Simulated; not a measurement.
The numbers below are computed, except where a source is named.
Charge is removed step by step from the 6p up level of Po2+, starting from [Hg] 6p(up 2, down 0). Level of theory: non-relativistic Kohn-Sham, PBEsol, spin-polarised, spherical densities, point nucleus; relativity is left out, which matters for an element this heavy (a radial shooting solver on a logarithmic mesh with Libxc functionals).

removed (e)  E - E(0) (eV)  eigenvalue (eV)  E minus straight line (eV)
0                    0.000          -21.693                       0.000
0.1                  2.210          -22.511                      -0.374
0.2                  4.502          -23.334                      -0.665
0.3                  6.877          -24.161                      -0.875
0.4                  9.335          -24.991                      -1.001
0.5                 11.875          -25.825                      -1.044
0.6                 14.500          -26.662                      -1.003
0.7                 17.208          -27.503                      -0.879
0.8                 20.000          -28.346                      -0.671
0.9                 22.877          -29.191                      -0.378
1                   25.839          -30.039                       0.000

Removing the whole electron costs 25.839 eV by Delta-SCF, against 21.693 eV from minus the eigenvalue at the starting occupation. Slater's transition state (half an electron removed) gives 25.825 eV. Integrating minus the eigenvalue over the occupation (Janak's theorem) gives 25.839 eV. The mean slope of the eigenvalue, de/dn, is 8.35 eV per electron. Ionisation energy of Po2+ in the NIST Atomic Spectra Database: 27 eV (semi-empirical).

Cost: 11 timed runs behind this took 0.19 s of wall time each, on one thread (processor not recorded).
